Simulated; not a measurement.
Input (CCSD(T)/cc-pV(D+d)Z):
A basis named .json is the Basis Set Exchange file of that set.

Input:
```yaml
crystal:
  periodic: [false, false, false]
  atoms:
    - {symbol: C, position_ang: [-2.22668425, -0.13517581, -0.01903695]}
    - {symbol: C, position_ang: [-0.74225317, -0.20239316, 0.14181721]}
    - {symbol: C, position_ang: [-0.01911908, -1.02540948, 0.96438830]}
    - {symbol: C, position_ang: [1.36205259, -0.77820648, 0.82236165]}
    - {symbol: C, position_ang: [1.74568159, 0.16972963, -0.04511369]}
    - {symbol: S, position_ang: [0.30454438, 0.83879899, -0.76989646]}
    - {symbol: H, position_ang: [-2.61582906, 0.85256276, 0.23739355]}
    - {symbol: H, position_ang: [-2.70184060, -0.86471889, 0.63675909]}
    - {symbol: H, position_ang: [-2.53158165, -0.35466550, -1.04455126]}
    - {symbol: H, position_ang: [-0.46242922, -1.75657614, 1.62380616]}
    - {symbol: H, position_ang: [2.72090424, 0.53134573, -0.32156334]}
basis:
  gaussian:
    orbitals: cc-pV_D+d_Z.json
magnetization: {spin_polarized: true, initial_magnetization: 1}
correlation: {method: ccsd_t, electrons: outside_noble_gas}
```

Output:

```
Functional definition: HF
integrals: 0.33 GiB planned
1103 factors; integrals over basis functions are off by at most 1.1e-3 eV
mean field: 0.52 GiB planned
mean field evaluation 1: about -16043.2699 eV, gradient 2.1e1 eV
mean field evaluation 2: about -16043.2765 eV, gradient 2.1e1 eV
mean field evaluation 4: about -16046.7689 eV, gradient 4.1e0 eV
mean field evaluation 8: about -16046.9900 eV, gradient 5.4e-1 eV
mean field evaluation 16: about -16047.1066 eV, gradient 3.1e-3 eV
mean field evaluation 32: about -16047.1028 eV, gradient 2.0e-1 eV
mean field evaluation 64: about -16046.9954 eV, gradient 9.7e-1 eV
mean field evaluation 96: about -16044.8775 eV, gradient 2.0e0 eV
mean field evaluation 128: about -16036.1739 eV, gradient 8.5e0 eV
mean field evaluation 160: about -16043.7029 eV, gradient 3.1e-1 eV
mean field evaluation 192: about -16043.8892 eV, gradient 3.3e0 eV
mean field evaluation 224: about -16045.0266 eV, gradient 1.8e-4 eV
mean field evaluation 256: about -16047.1065 eV, gradient 1.2e-1 eV
mean field evaluation 288: about -16043.5594 eV, gradient 1.1e0 eV
mean field evaluation 320: about -16044.3332 eV, gradient 6.3e-1 eV
mean field -16047.10660915 eV, -589.7202907668 hartree, gradient 7.9e-6 eV, S^2 1.116600; 7 other end points of the search recorded, 0 dependent functions left out
determinant -16047.10660915 eV, -589.7202907668 hartree, with singles and doubles -16069.22866656 eV, -590.5332613816 hartree
determinant -16045.02656789 eV, -589.6438506602 hartree, with singles and doubles -16067.08066403 eV, -590.4543237446 hartree
determinant -16043.77724874 eV, -589.5979390283 hartree, with singles and doubles -16066.24944764 eV, -590.4237771058 hartree
10 core orbitals not correlated
reference -16047.10660915 eV, -589.7202907668 hartree; 16, 15 occupied and 92, 93 virtual orbitals, 1103 factors
second order -20.30884537 eV of doubles, -0.00000000 eV of singles
coupled cluster: 1.07 GiB planned
cycle   1  -22.12264143 eV  change   -5.8e-4 eV  update   4.0e-3
cycle   2  -22.12541915 eV  change   -2.8e-3 eV  update   2.7e-3
cycle   3  -22.12410813 eV  change    1.3e-3 eV  update   1.3e-3
cycle   4  -22.12503354 eV  change   -9.3e-4 eV  update   6.1e-4
cycle   5  -22.12745287 eV  change   -2.4e-3 eV  update   2.6e-4
cycle   6  -22.12830660 eV  change   -8.5e-4 eV  update   1.2e-4
cycle   7  -22.12829082 eV  change    1.6e-5 eV  update   4.5e-5
cycle   8  -22.12827091 eV  change    2.0e-5 eV  update   1.6e-5
coupled cluster: 1.08 GiB planned
perturbative correction -0.96162167 eV, -0.0353389444 hartree
Total energy: -16070.19650173 eV, -590.5688286680 hartree
```

It need not be the lowest isomer of its formula.

The determinant is spin-contaminated: <S^2> is 1.12 against 0.75 for a pure state.
